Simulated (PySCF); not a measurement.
PySCF input file for V(O)(F)3 anion (F3OV), SMILES [O]=[V]([F])([F])[F] (connectivity only; charge and spin as stated), charge -1, multiplicity 2, CAM-B3LYP/def2-SVPD. Geometry: r2SCAN-D4/def2-SVPD. The spin state was assumed, not searched. The isomer is the one that the SMILES or the coordinates give; other isomers of the formula were not compared.

```python
import numpy as np
from pyscf import gto, scf, dft, lo
from pyscf.data import radii
from pyscf.prop.polarizability import uks as pol

mol = gto.M(
    atom='''
    V     0.13145133   -0.02619894   -0.00000000
    O     1.36333326   -1.05627782    0.00000004
    F    -0.07567138    1.01966585    1.48141594
    F    -0.07567139    1.01966575   -1.48141601
    F    -1.39644021   -1.03346513    0.00000004
    ''',
    basis='def2-SVPD',
    charge=-1,
    spin=1,
    max_memory=1600,
    verbose=4,
)
mf = dft.UKS(mol, xc='cam-b3lyp').density_fit(auxbasis='def2-universal-jkfit')
mf.grids.level = 3
mf.conv_tol = 1e-10
mf.max_cycle = 100
mf.kernel()
fine, coarse = mf.grids, dft.Grids(mol).set(level=1).build(with_non0tab=True)
for _ in range(3):  # follow internal instabilities
    mf.grids = coarse
    mo, _, stable, _ = mf.stability(return_status=True, nroots=4)
    mf.grids = fine
    if stable:
        break
    mf.kernel(mf.make_rdm1(mo, mf.mo_occ))
mf.analyze()

# [left out here: the lines that compute and print the populations, bond orders and multipoles]
```

Log of the run:

```
[...]
MO #121 energy= 3.70338349046531   | 3.70439029934553   occ= 0 | 0
MO #122 energy= 3.71444370206936   | 3.71511687290587   occ= 0 | 0
MO #123 energy= 3.73309778318558   | 3.73534394022259   occ= 0 | 0
MO #124 energy= 3.89967473733814   | 3.90432899661487   occ= 0 | 0
MO #125 energy= 3.91539343730344   | 3.91831818026391   occ= 0 | 0
MO #126 energy= 3.95278339859461   | 3.95728385375568   occ= 0 | 0

To work with the spin densities directly, `use mulliken_meta_spin()` only printing them here.

 ** Mulliken spin pop alpha/beta on meta-lowdin orthogonal AOs **
 ** Mulliken Spin Density (per AO)  **
spin_pop of  0 V 1s        0.00000
spin_pop of  0 V 2s       -0.00000
spin_pop of  0 V 3s        0.00003
spin_pop of  0 V 4s        0.00141
spin_pop of  0 V 5s        0.00014
spin_pop of  0 V 2px      -0.00000
spin_pop of  0 V 2py      -0.00000
spin_pop of  0 V 2pz      -0.00000
spin_pop of  0 V 3px      -0.00003
spin_pop of  0 V 3py      -0.00003
spin_pop of  0 V 3pz      -0.00003
spin_pop of  0 V 4px       0.00015
spin_pop of  0 V 4py       0.00015
spin_pop of  0 V 4pz       0.00076
spin_pop of  0 V 5px       0.00003
spin_pop of  0 V 5py       0.00003
spin_pop of  0 V 5pz       0.00016
spin_pop of  0 V 3dxy      0.03588
spin_pop of  0 V 3dyz      0.27164
spin_pop of  0 V 3dz^2     0.01987
spin_pop of  0 V 3dxz      0.63499
spin_pop of  0 V 3dx2-y2    0.04523
spin_pop of  0 V 4dxy      0.00052
spin_pop of  0 V 4dyz      0.00240
spin_pop of  0 V 4dz^2     0.00021
spin_pop of  0 V 4dxz      0.00792
spin_pop of  0 V 4dx2-y2   -0.00001
spin_pop of  0 V 4f-3     -0.00000
spin_pop of  0 V 4f-2     -0.00001
spin_pop of  0 V 4f-1     -0.00002
spin_pop of  0 V 4f+0      0.00002
spin_pop of  0 V 4f+1      0.00001
spin_pop of  0 V 4f+2     -0.00001
spin_pop of  0 V 4f+3      0.00002
spin_pop of  1 O 1s        0.00000
spin_pop of  1 O 2s        0.00010
spin_pop of  1 O 3s        0.00026
spin_pop of  1 O 4s        0.00000
spin_pop of  1 O 2px      -0.04940
spin_pop of  1 O 2py      -0.04143
spin_pop of  1 O 2pz      -0.01057
spin_pop of  1 O 3px       0.00014
spin_pop of  1 O 3py       0.00017
spin_pop of  1 O 3pz       0.00141
spin_pop of  1 O 4px       0.00004
spin_pop of  1 O 4py       0.00002
spin_pop of  1 O 4pz       0.00002
spin_pop of  1 O 3dxy      0.00008
spin_pop of  1 O 3dyz     -0.00005
spin_pop of  1 O 3dz^2     0.00003
spin_pop of  1 O 3dxz      0.00008
spin_pop of  1 O 3dx2-y2    0.00002
spin_pop of  1 O 4dxy      0.00005
spin_pop of  1 O 4dyz      0.00012
spin_pop of  1 O 4dz^2     0.00002
spin_pop of  1 O 4dxz      0.00008
spin_pop of  1 O 4dx2-y2    0.00002
spin_pop of  2 F 1s       -0.00000
spin_pop of  2 F 2s        0.00152
spin_pop of  2 F 3s        0.00026
spin_pop of  2 F 4s        0.00002
spin_pop of  2 F 2px       0.01989
spin_pop of  2 F 2py      -0.00454
spin_pop of  2 F 2pz       0.00388
spin_pop of  2 F 3px       0.00044
spin_pop of  2 F 3py       0.00008
spin_pop of  2 F 3pz       0.00020
spin_pop of  2 F 4px       0.00003
spin_pop of  2 F 4py      -0.00000
spin_pop of  2 F 4pz       0.00013
spin_pop of  2 F 3dxy     -0.00001
spin_pop of  2 F 3dyz      0.00003
spin_pop of  2 F 3dz^2    -0.00000
spin_pop of  2 F 3dxz     -0.00002
spin_pop of  2 F 3dx2-y2    0.00001
spin_pop of  2 F 4dxy      0.00011
spin_pop of  2 F 4dyz      0.00006
spin_pop of  2 F 4dz^2     0.00005
spin_pop of  2 F 4dxz      0.00009
spin_pop of  2 F 4dx2-y2    0.00004
spin_pop of  3 F 1s       -0.00000
spin_pop of  3 F 2s        0.00152
spin_pop of  3 F 3s        0.00026
spin_pop of  3 F 4s        0.00002
spin_pop of  3 F 2px       0.01989
spin_pop of  3 F 2py      -0.00454
spin_pop of  3 F 2pz       0.00388
spin_pop of  3 F 3px       0.00044
spin_pop of  3 F 3py       0.00008
spin_pop of  3 F 3pz       0.00020
spin_pop of  3 F 4px       0.00003
spin_pop of  3 F 4py      -0.00000
spin_pop of  3 F 4pz       0.00013
spin_pop of  3 F 3dxy     -0.00001
spin_pop of  3 F 3dyz      0.00003
spin_pop of  3 F 3dz^2    -0.00000
spin_pop of  3 F 3dxz     -0.00002
spin_pop of  3 F 3dx2-y2    0.00001
spin_pop of  3 F 4dxy      0.00011
spin_pop of  3 F 4dyz      0.00006
spin_pop of  3 F 4dz^2     0.00005
spin_pop of  3 F 4dxz      0.00009
spin_pop of  3 F 4dx2-y2    0.00004
spin_pop of  4 F 1s       -0.00000
spin_pop of  4 F 2s        0.00046
spin_pop of  4 F 3s        0.00002
spin_pop of  4 F 4s       -0.00001
spin_pop of  4 F 2px      -0.00586
spin_pop of  4 F 2py      -0.00136
spin_pop of  4 F 2pz       0.03920
spin_pop of  4 F 3px       0.00004
spin_pop of  4 F 3py      -0.00001
spin_pop of  4 F 3pz      -0.00005
spin_pop of  4 F 4px       0.00001
spin_pop of  4 F 4py       0.00002
spin_pop of  4 F 4pz       0.00015
spin_pop of  4 F 3dxy      0.00002
spin_pop of  4 F 3dyz     -0.00001
spin_pop of  4 F 3dz^2     0.00001
spin_pop of  4 F 3dxz     -0.00005
spin_pop of  4 F 3dx2-y2   -0.00000
spin_pop of  4 F 4dxy      0.00005
spin_pop of  4 F 4dyz      0.00007
spin_pop of  4 F 4dz^2     0.00003
spin_pop of  4 F 4dxz      0.00008
spin_pop of  4 F 4dx2-y2    0.00002
 ** Mulliken Spin Density (per atom)  **
spin density of  0 V =      1.02143
spin density of  1 O =     -0.09878
spin density of  2 F =      0.02226
spin density of  3 F =      0.02226
spin density of  4 F =      0.03283
 ** Mulliken pop alpha/beta on meta-lowdin orthogonal AOs **
 ** Mulliken pop       alpha | beta **
pop of  0 V 1s        1.00000 | 1.00000
pop of  0 V 2s        0.99998 | 0.99998
pop of  0 V 3s        0.99989 | 0.99986
pop of  0 V 4s        0.11973 | 0.11832
pop of  0 V 5s        0.00112 | 0.00098
pop of  0 V 2px       0.99999 | 0.99999
pop of  0 V 2py       0.99999 | 0.99999
pop of  0 V 2pz       0.99999 | 0.99999
pop of  0 V 3px       0.99942 | 0.99944
pop of  0 V 3py       0.99948 | 0.99950
pop of  0 V 3pz       0.99962 | 0.99965
pop of  0 V 4px       0.00242 | 0.00227
pop of  0 V 4py       0.00254 | 0.00239
pop of  0 V 4pz       0.00376 | 0.00299
pop of  0 V 5px       0.00056 | 0.00052
pop of  0 V 5py       0.00065 | 0.00062
pop of  0 V 5pz       0.00078 | 0.00062
pop of  0 V 3dxy      0.32415 | 0.28827
pop of  0 V 3dyz      0.47845 | 0.20681
pop of  0 V 3dz^2     0.21165 | 0.19178
pop of  0 V 3dxz      0.79693 | 0.16194
pop of  0 V 3dx2-y2    0.28358 | 0.23835
pop of  0 V 4dxy      0.00262 | 0.00210
pop of  0 V 4dyz      0.00298 | 0.00058
pop of  0 V 4dz^2     0.00140 | 0.00119
pop of  0 V 4dxz      0.00831 | 0.00039
pop of  0 V 4dx2-y2    0.00031 | 0.00032
pop of  0 V 4f-3      0.00059 | 0.00059
pop of  0 V 4f-2      0.00065 | 0.00066
pop of  0 V 4f-1      0.00046 | 0.00047
pop of  0 V 4f+0      0.00055 | 0.00054
pop of  0 V 4f+1      0.00041 | 0.00040
pop of  0 V 4f+2      0.00029 | 0.00029
pop of  0 V 4f+3      0.00079 | 0.00078
pop of  1 O 1s        0.99998 | 0.99998
pop of  1 O 2s        0.92886 | 0.92876
pop of  1 O 3s        0.00240 | 0.00214
pop of  1 O 4s        0.00009 | 0.00009
pop of  1 O 2px       0.73814 | 0.78753
pop of  1 O 2py       0.76067 | 0.80211
pop of  1 O 2pz       0.82304 | 0.83361
pop of  1 O 3px       0.00216 | 0.00203
pop of  1 O 3py       0.00257 | 0.00240
pop of  1 O 3pz       0.00468 | 0.00327
pop of  1 O 4px       0.00035 | 0.00031
pop of  1 O 4py       0.00026 | 0.00024
pop of  1 O 4pz       0.00017 | 0.00015
pop of  1 O 3dxy      0.00118 | 0.00110
pop of  1 O 3dyz      0.00039 | 0.00044
pop of  1 O 3dz^2     0.00043 | 0.00040
pop of  1 O 3dxz      0.00063 | 0.00055
pop of  1 O 3dx2-y2    0.00103 | 0.00100
pop of  1 O 4dxy      0.00034 | 0.00029
pop of  1 O 4dyz      0.00038 | 0.00025
pop of  1 O 4dz^2     0.00017 | 0.00015
pop of  1 O 4dxz      0.00044 | 0.00037
pop of  1 O 4dx2-y2    0.00057 | 0.00055
pop of  2 F 1s        0.99999 | 0.99999
pop of  2 F 2s        0.96328 | 0.96175
pop of  2 F 3s        0.00194 | 0.00168
pop of  2 F 4s        0.00019 | 0.00017
pop of  2 F 2px       0.98121 | 0.96131
pop of  2 F 2py       0.93478 | 0.93931
pop of  2 F 2pz       0.93444 | 0.93056
pop of  2 F 3px       0.00336 | 0.00292
pop of  2 F 3py       0.00268 | 0.00260
pop of  2 F 3pz       0.00280 | 0.00259
pop of  2 F 4px       0.00017 | 0.00014
pop of  2 F 4py       0.00013 | 0.00013
pop of  2 F 4pz       0.00035 | 0.00022
pop of  2 F 3dxy      0.00011 | 0.00012
pop of  2 F 3dyz      0.00061 | 0.00059
pop of  2 F 3dz^2     0.00049 | 0.00050
pop of  2 F 3dxz      0.00029 | 0.00031
pop of  2 F 3dx2-y2    0.00017 | 0.00017
pop of  2 F 4dxy      0.00027 | 0.00016
pop of  2 F 4dyz      0.00042 | 0.00036
pop of  2 F 4dz^2     0.00056 | 0.00052
pop of  2 F 4dxz      0.00047 | 0.00038
pop of  2 F 4dx2-y2    0.00023 | 0.00019
pop of  3 F 1s        0.99999 | 0.99999
pop of  3 F 2s        0.96328 | 0.96175
pop of  3 F 3s        0.00194 | 0.00168
pop of  3 F 4s        0.00019 | 0.00017
pop of  3 F 2px       0.98121 | 0.96131
pop of  3 F 2py       0.93478 | 0.93931
pop of  3 F 2pz       0.93444 | 0.93056
pop of  3 F 3px       0.00336 | 0.00292
pop of  3 F 3py       0.00268 | 0.00260
pop of  3 F 3pz       0.00280 | 0.00259
pop of  3 F 4px       0.00017 | 0.00014
pop of  3 F 4py       0.00013 | 0.00013
pop of  3 F 4pz       0.00035 | 0.00022
pop of  3 F 3dxy      0.00011 | 0.00012
pop of  3 F 3dyz      0.00061 | 0.00059
pop of  3 F 3dz^2     0.00049 | 0.00050
pop of  3 F 3dxz      0.00029 | 0.00031
pop of  3 F 3dx2-y2    0.00017 | 0.00017
pop of  3 F 4dxy      0.00027 | 0.00016
pop of  3 F 4dyz      0.00042 | 0.00036
pop of  3 F 4dz^2     0.00056 | 0.00052
pop of  3 F 4dxz      0.00047 | 0.00038
pop of  3 F 4dx2-y2    0.00023 | 0.00019
pop of  4 F 1s        0.99999 | 0.99999
pop of  4 F 2s        0.96220 | 0.96174
pop of  4 F 3s        0.00173 | 0.00170
pop of  4 F 4s        0.00022 | 0.00023
pop of  4 F 2px       0.90959 | 0.91545
pop of  4 F 2py       0.94807 | 0.94943
pop of  4 F 2pz       0.99541 | 0.95622
pop of  4 F 3px       0.00237 | 0.00233
pop of  4 F 3py       0.00275 | 0.00276
pop of  4 F 3pz       0.00311 | 0.00316
pop of  4 F 4px       0.00018 | 0.00017
pop of  4 F 4py       0.00018 | 0.00015
pop of  4 F 4pz       0.00024 | 0.00009
pop of  4 F 3dxy      0.00059 | 0.00056
pop of  4 F 3dyz      0.00010 | 0.00011
pop of  4 F 3dz^2     0.00024 | 0.00022
pop of  4 F 3dxz      0.00023 | 0.00028
pop of  4 F 3dx2-y2    0.00038 | 0.00038
pop of  4 F 4dxy      0.00041 | 0.00036
pop of  4 F 4dyz      0.00026 | 0.00019
pop of  4 F 4dz^2     0.00021 | 0.00018
pop of  4 F 4dxz      0.00046 | 0.00038
pop of  4 F 4dx2-y2    0.00033 | 0.00031
In total            30.00000 | 29.00000
 [note: PySCF takes these on meta-Lowdin orbitals]
 ** Mulliken atomic charges   ( Nelec_alpha | Nelec_beta ) **
charge of  0V =      1.53345  (    11.24399     10.22256 )
charge of  1O =     -0.63666  (     4.26894      4.36772 )
charge of  2F =     -0.63559  (     4.82893      4.80667 )
charge of  3F =     -0.63559  (     4.82893      4.80667 )
charge of  4F =     -0.62560  (     4.82922      4.79639 )

WARN: System has nonzero charge -1; the dipole moment is origin-dependent.
Location of origin: [0. 0. 0.]

Dipole moment(X, Y, Z, Debye):  0.48445,  0.72930, -0.00000
Mulliken charges [ 1.8792 -0.7652 -0.7093 -0.7093 -0.6954] spin [ 1.0599 -0.1021  0.0112  0.0112  0.0198]
lowdin charges [ 1.4549 -0.6194 -0.611  -0.611  -0.6136] spin [ 0.9911 -0.0885  0.0252  0.0252  0.0469]
meta_lowdin charges [ 1.5335 -0.6367 -0.6356 -0.6356 -0.6256] spin [ 1.0214 -0.0988  0.0223  0.0223  0.0328]
bond order V1-O2: Mayer 1.735, Wiberg (Lowdin) 2.702
bond order V1-F3: Mayer 0.485, Wiberg (Lowdin) 1.166
bond order O2-F3: Mayer 0.024, Wiberg (Lowdin) 0.137
bond order V1-F4: Mayer 0.485, Wiberg (Lowdin) 1.166
bond order O2-F4: Mayer 0.024, Wiberg (Lowdin) 0.137
bond order V1-F5: Mayer 0.515, Wiberg (Lowdin) 1.165
bond order O2-F5: Mayer 0.002, Wiberg (Lowdin) 0.176
dipole / D [ 0.4845  0.7293 -0.    ] traceless quadrupole (Buckingham) / D A [[ 0.4507  1.5891 -0.    ]
 [ 1.5891 -0.27    0.    ]
 [-0.      0.     -0.1807]]
ESP charges [ 1.2269 -0.6497 -0.5205 -0.5205 -0.5362]
Isotropic polarizability 41.8081172848
Polarizability anisotropy 3.47268299324
 [note: PySCF takes this from the diagonal elements alone (44.05, 41.20, 40.18 bohr^3); it leaves out the xy element, -5.33 bohr^3, so the true, rotation-invariant anisotropy is much larger]
```

The calculation finished and met its thresholds.

Cost: roughly 80 core-seconds.
